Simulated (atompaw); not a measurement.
**Sc (Z = 21) PAW (atompaw): all-electron and pseudo phase curves**

| Property | Result |
| --- | --- |
| Element | scandium |
| Generator | atompaw 4.2.0.5 |
| Type | PAW |
| Functional | LDA (PW92) |
| Relativity | scalar-relativistic |
| Frozen core | [Ne] |
| Valence charge | 11 |
| Reference configuration | 3s2 3p6 3d1 4s2 4p0 |
| Partial waves | 3s (bound); 4s (bound); 3p (bound); 4p (bound, empty); 3d (bound); 3d channel at 2.15 Ry |
| Local potential | troulliermartins scheme with l = 3 at 0 Ry, radius 2.35 bohr |
| Core correction | smooth core density matched at 2.35 bohr |
| Augmentation charge | sinc compensation charge, radius 2.70 bohr; PAW radius 3.00 bohr; waves and projectors: bloechl |

The phase is arctan(r·u′/u) with u = r·R(r), unwrapped; energies in Ry, scanned from -6 to 5 Ry. A pole is an energy at which the radial function vanishes at the test radius. The pseudo phase is shifted by a multiple of π to meet the all-electron one at the reference energy, and phase errors are pseudo minus all-electron; the curves can meet again beyond the range given. Levels narrower than the energy grid can be missing from the lists of poles.

Problem. For each channel, where are the poles, and over which energies does the pseudopotential scatter like the atom?

Solution.

| channel | radius (bohr) | reference energy (Ry) | poles, all-electron | poles, pseudo | unbroken range about the reference energy with phases within 0.05 rad | phase error 1 Ry above the reference energy (rad) |
| --- | --- | --- | --- | --- | --- | --- |
| s | 3.01 | -0.32 | -4.02, 1.42 | -4.02, 1.35 | below 2.5 | -0.005 |
| p | 3.01 | -0.11 | -2.44, 2.18 | -2.44, 2.21 | below 4.2 | +0.003 |
| d | 3.01 | -0.25 | -0.04, 3.39 | -0.04, 3.44 | below 4.8 | +0.009 |

Phases in the s channel:

| E (Ry) | all-electron | pseudo |
| --- | --- | --- |
| -6.00 | 1.425 | 1.425 |
| -5.52 | 1.417 | 1.417 |
| -5.04 | 1.408 | 1.407 |
| -4.56 | 1.395 | 1.394 |
| -4.08 | 1.315 | 1.315 |
| -3.60 | -1.758 | -1.758 |
| -3.12 | -1.781 | -1.782 |
| -2.64 | -1.808 | -1.808 |
| -2.16 | -1.845 | -1.845 |
| -1.68 | -1.902 | -1.903 |
| -1.20 | -2.010 | -2.011 |
| -0.72 | -2.283 | -2.284 |
| -0.24 | -3.309 | -3.309 |
| 0.24 | -4.296 | -4.300 |
| 0.72 | -4.563 | -4.569 |
| 1.20 | -4.677 | -4.686 |
| 1.68 | -4.748 | -4.763 |
| 2.16 | -4.807 | -4.834 |
| 2.64 | -4.870 | -4.930 |
| 3.12 | -4.959 | -5.132 |
| 3.60 | -5.132 | -6.047 |
| 4.08 | -5.682 | -7.376 |
| 4.56 | -7.015 | -7.647 |

Run time: the atompaw run behind this needed 17 s of wall time on one thread (processor not recorded).
